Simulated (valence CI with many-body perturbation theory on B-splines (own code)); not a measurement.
A CI+MBPT run for Rg38+

Level of theory: configuration interaction combined with many-body perturbation theory (CI+MBPT): five valence electrons over a frozen Dirac-Fock core [Xe] 4f14, radial functions for each j: 7 s, 7 p, 8 d, 6 f, 4 g, 1 h, with the one-electron correlation potential Σ1 (screened to all orders), the two-electron term Σ2, the three-electron term Σ3, Breit, model QED; selected single and double excitations, second order for the rest, scaled by the run's own slope (own B-spline code, finite nucleus).

Command, and the settings that its task file holds:

```sh
python run_cv.py task.json out
```

```
atom Rg  Z=111  mass_number=282  rms_radius_fm=6.0522
core [Xe] 4f14
valence 5d5
avg = 1
basis = M
beyond = 1
breit = 1
cap = 32000
capref = 2200
cscale = 1
de = 0.0
dress = 0
eps = 2e-08
extrap = 1
h = 0.27
hh = 1
l2 = 3
lcore = 6
maxit = 60
n2 = 5
natural = 1
nlev = 190
nno = [4, 4, 5, 4, 3, 1]
nroot = 40
nsp = [3, 3, 3, 2, 1, 0]
pt2 = 1
qed = 1
rpa = 1
s1 = 1
s2 = 1
s3 = 1
screen = 1
tol = 2e-05
whole = 1
```

It took 9.1 min on 1 thread of Intel(R) Xeon(R) Processor @ 2.30GHz, on a shared host.

Log. The first blocks belong to the next ion, which gives the ionisation energy. Fields: 2J, parity (1 odd), roots, reference size, generating configurations, candidates as configurations/state functions, variational space P, stored matrix elements, Davidson steps; e2 is the range of second-order energies in hartree. The first line gives the box (bohr), its intervals, the orbitals and the steps of their self-consistent field. Window is the range of levels sought, series limit the energy at which the first omitted orbital would enter, core excitation an estimate of the first excitation out of the core, left out the lowest levels not solved, and shifts from estimates the range by which levels moved from their first estimate, all in cm⁻¹.

```
rmax 4.8 intervals 58 orbitals 59 references ['5d5', '5d4 5f', '5d4 6s', '5d4 6p', '5d3 5f2'] scf 5 t 1.7
2J=0 par=0 roots 2 ref 7 generators 4 cand 2416/4473 P 1201/2196 nnz 0 it 4
2J=0 par=0 roots 2 ref 7 generators 11 cand 9770/24844 P 1802/3521 nnz 2e+06 it 5
   second order: generators 14 cand 13371/34878 e2 -0.00003 -0.00001
reference levels 2164, estimated 417, window 2067500 1/cm; series limit 5785514, core excitation 1292187
2J=5 par=0 roots 11 ref 251 generators 16 cand 15290/462417 P 555/6389 nnz 7.7e+06 it 5
2J=5 par=0 roots 11 ref 251 generators 28 cand 29902/916766 P 2280/29663 nnz 1.3e+08 it 7
   second order: generators 49 cand 39998/1311662 e2 -0.00206 -0.00037
2J=7 par=0 roots 8 ref 268 generators 12 cand 15247/512260 P 473/6399 nnz 8.6e+06 it 4
2J=7 par=0 roots 8 ref 268 generators 22 cand 29748/999988 P 1894/27876 nnz 1.3e+08 it 6
   second order: generators 39 cand 39055/1427022 e2 -0.00219 -0.00059
2J=3 par=0 roots 8 ref 193 generators 13 cand 15207/351041 P 620/6374 nnz 7.9e+06 it 5
2J=3 par=0 roots 8 ref 193 generators 23 cand 29616/675348 P 2590/29274 nnz 1.2e+08 it 7
   second order: generators 39 cand 38429/948313 e2 -0.00086 -0.00024
2J=11 par=0 roots 4 ref 208 generators 8 cand 14748/448372 P 570/6392 nnz 8.4e+06 it 4
2J=11 par=0 roots 4 ref 208 generators 19 cand 30505/909635 P 2151/28247 nnz 1.2e+08 it 6
   second order: generators 36 cand 42217/1431625 e2 -0.00128 -0.00038
2J=9 par=0 roots 6 ref 253 generators 12 cand 15099/503410 P 520/6388 nnz 8.4e+06 it 5
2J=9 par=0 roots 6 ref 253 generators 20 cand 27431/878378 P 2112/28169 nnz 1.3e+08 it 8
   second order: generators 38 cand 40101/1448856 e2 -0.00153 -0.00049
2J=1 par=0 roots 6 ref 108 generators 14 cand 16411/200933 P 1171/6399 nnz 6.2e+06 it 5
2J=1 par=0 roots 6 ref 108 generators 28 cand 28787/368738 P 4216/27924 nnz 7.8e+07 it 6
   second order: generators 44 cand 39059/529872 e2 -0.00016 -0.00007
2J=13 par=0 roots 2 ref 156 generators 4 cand 9061/260036 P 712/6377 nnz 8.1e+06 it 4
2J=13 par=0 roots 2 ref 156 generators 14 cand 29097/741230 P 2672/28773 nnz 1.2e+08 it 6
   second order: generators 26 cand 39338/1092568 e2 -0.00031 -0.00019
2J=5 par=1 roots 10 ref 100 generators 8 cand 9758/241226 P 423/6361 nnz 6.6e+06 it 10
2J=5 par=1 roots 10 ref 100 generators 21 cand 24953/981305 P 1767/31958 nnz 1.3e+08 it 10
   second order: generators 32 cand 34132/1469406 e2 -0.00244 -0.00049
2J=7 par=1 roots 10 ref 99 generators 9 cand 12060/365487 P 379/6396 nnz 7.1e+06 it 9
...
2J=1 par=1 roots 5 ref 48 generators 18 cand 23567/382155 P 3125/31988 nnz 1.2e+08 it 8
   second order: generators 29 cand 33023/571908 e2 -0.00043 -0.00017
2J=15 par=1 roots 2 ref 17 generators 5 cand 6881/116385 P 563/6396 nnz 7.2e+06 it 5
2J=15 par=1 roots 2 ref 17 generators 9 cand 18863/599278 P 2205/31022 nnz 1.4e+08 it 6
   second order: generators 20 cand 28093/927813 e2 -0.00066 -0.00040
2J=17 par=1 roots 1 ref 6 generators 3 cand 5824/77023 P 809/6349 nnz 7.4e+06 it 4
2J=17 par=1 roots 1 ref 6 generators 7 cand 15119/351935 P 2186/23040 nnz 9.2e+07 it 4
   second order: generators 13 cand 19503/489510 e2 -0.00019 -0.00019
left out: unestimated 2969780, estimated 2193917, shifts from estimates -152 to 58
operators 6.2
```

The Davidson iterations converged.

The last digits are not significant, and no measured levels were compared; by estimate large intervals hold to a few tenths of a per cent, small ones and those within an open d or f shell to about a per cent. Excitations out of the core, of the other parity, are not computed and may begin above about 128 eV (a cautious bound); beyond it only levels of the ground parity were kept, without lifetimes. The start configuration was taken from a lighter ion of the sequence.

```
Valence energy                            : -269.6982 hartree
Ionisation energy                         : 1348.6 eV
Reference configurations for the orbitals : 5d5, 5d4 5f, 5d4 6s, 5d4 6p, 5d3 5f2
Radial orbitals                           : 59
Box radius                                : 4.832 bohr
Largest variational space                 : 31992
Lowest levels                             : (5d3/2^4 5d5/2) J=5/2 0, (5d3/2^3 5d5/2^2) J=5/2 [a] 265140, (5d3/2^3 5d5/2^2) J=7/2 [a] 294420, (5d3/2^3 5d5/2^2) J=3/2 [a] 298550, (5d3/2^3 5d5/2^2) J=11/2 301990, (5d3/2^3 5d5/2^2) J=9/2 313390, (5d3/2^3 5d5/2^2) J=5/2 [b] 322330, (5d3/2^3 5d5/2^2) J=7/2 [b] 332630, (5d3/2^3 5d5/2^2) J=1/2 332850, (5d3/2^3 5d5/2^2) J=3/2 [b] 378810, (5d3/2^2 5d5/2^3) J=5/2 [a] 556350, (5d3/2^2 5d5/2^3) J=7/2 [a] 579980, (5d3/2^2 5d5/2^3) J=11/2 584900, (5d3/2^2 5d5/2^3) J=9/2 [a] 587990 cm⁻¹
```

Levels are named by their leading jj configuration (3d3/2^4 stands for four electrons in 3d with j = 3/2), which in mixed levels can hold well under half, so a name can repeat and another be missing. Letters in brackets count levels of one name in rising energy.
